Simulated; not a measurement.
The numbers below are computed, except where a source is named.
Hg13+, 67 electrons, occupied as [Xe] 4f13 (not the ground configuration).

Level of theory: scalar-relativistic Kohn-Sham, r2SCAN, spin-polarised, spherical densities, finite nucleus; open shells are filled with parallel spins first (spin-orbit coupling, left out, can overturn this in heavy ions); meta-GGA in the generalised Kohn-Sham scheme; Fermi nuclear charge, rms radius 5.4648 fm (a radial shooting solver on a logarithmic mesh with Libxc functionals).

Energy parts (eV):
| part | energy |
|---|---|
| total | -532435.27 |
| kinetic | 597589.01 |
| electron-nucleus | -1308353.04 |
| Hartree | 188145.48 |
| exchange-correlation | -9816.72 |

Orbitals (lengths in bohr, moments of r in powers of bohr; r(90%) holds 90 % of the orbital's charge):
1s up: occ. 1; eigenvalue (eV) -83508.85; <r> 0.01659; <r^2> 0.0003810; r(90%) 0.0304; <1/r> 97.53
1s down: occ. 1; eigenvalue (eV) -83508.85; <r> 0.01659; <r^2> 0.0003810; r(90%) 0.0304; <1/r> 97.53
2s up: occ. 1; eigenvalue (eV) -15052.68; <r> 0.06992; <r^2> 0.005796; r(90%) 0.109; <1/r> 22.90
2s down: occ. 1; eigenvalue (eV) -15052.66; <r> 0.06992; <r^2> 0.005796; r(90%) 0.109; <1/r> 22.90
2p up: occ. 3; eigenvalue (eV) -13017.51; <r> 0.06329; <r^2> 0.004899; r(90%) 0.103; <1/r> 20.28
2p down: occ. 3; eigenvalue (eV) -13017.49; <r> 0.06329; <r^2> 0.004899; r(90%) 0.103; <1/r> 20.28
3s up: occ. 1; eigenvalue (eV) -3788.682; <r> 0.1805; <r^2> 0.03726; r(90%) 0.265; <1/r> 8.502
3s down: occ. 1; eigenvalue (eV) -3787.567; <r> 0.1804; <r^2> 0.03725; r(90%) 0.265; <1/r> 8.504
3p up: occ. 3; eigenvalue (eV) -3198.004; <r> 0.1820; <r^2> 0.03842; r(90%) 0.272; <1/r> 7.731
3p down: occ. 3; eigenvalue (eV) -3196.871; <r> 0.1819; <r^2> 0.03840; r(90%) 0.272; <1/r> 7.733
3d up: occ. 5; eigenvalue (eV) -2574.934; <r> 0.1650; <r^2> 0.03187; r(90%) 0.256; <1/r> 7.260
3d down: occ. 5; eigenvalue (eV) -2574.074; <r> 0.1650; <r^2> 0.03185; r(90%) 0.256; <1/r> 7.261
4s up: occ. 1; eigenvalue (eV) -1044.062; <r> 0.3977; <r^2> 0.1783; r(90%) 0.569; <1/r> 3.656
4s down: occ. 1; eigenvalue (eV) -1042.285; <r> 0.3978; <r^2> 0.1784; r(90%) 0.569; <1/r> 3.654
4p up: occ. 3; eigenvalue (eV) -848.5541; <r> 0.4227; <r^2> 0.2029; r(90%) 0.612; <1/r> 3.306
4p down: occ. 3; eigenvalue (eV) -846.8506; <r> 0.4229; <r^2> 0.2030; r(90%) 0.612; <1/r> 3.304
4d up: occ. 5; eigenvalue (eV) -615.4576; <r> 0.4441; <r^2> 0.2273; r(90%) 0.660; <1/r> 2.976
4d down: occ. 5; eigenvalue (eV) -613.7774; <r> 0.4443; <r^2> 0.2276; r(90%) 0.660; <1/r> 2.974
4f up: occ. 7; eigenvalue (eV) -357.3117; <r> 0.4644; <r^2> 0.2562; r(90%) 0.733; <1/r> 2.600
4f down: occ. 6; eigenvalue (eV) -355.5655; <r> 0.4652; <r^2> 0.2572; r(90%) 0.735; <1/r> 2.597
5s up: occ. 1; eigenvalue (eV) -359.9450; <r> 0.8481; <r^2> 0.8008; r(90%) 1.19; <1/r> 1.609
5s down: occ. 1; eigenvalue (eV) -359.3573; <r> 0.8493; <r^2> 0.8030; r(90%) 1.19; <1/r> 1.606
5p up: occ. 3; eigenvalue (eV) -300.1125; <r> 0.9314; <r^2> 0.9677; r(90%) 1.31; <1/r> 1.437
5p down: occ. 3; eigenvalue (eV) -299.6875; <r> 0.9327; <r^2> 0.9702; r(90%) 1.32; <1/r> 1.435

The highest occupied level is 5p down at -299.69 eV. Summed over all electrons, <r^2> = 15.27 bohr^2, which gives a Langevin (diamagnetic) susceptibility term of -12.1 x 10^-6 cm^3/mol. The electron density at the nucleus is 2.5e+06 e/bohr^3 (large components only). The density falls to 0.001 e/bohr^3 at r = 2.05 bohr.

Cost: the calculation behind this took 0.24 s of wall time on one thread (processor not recorded).
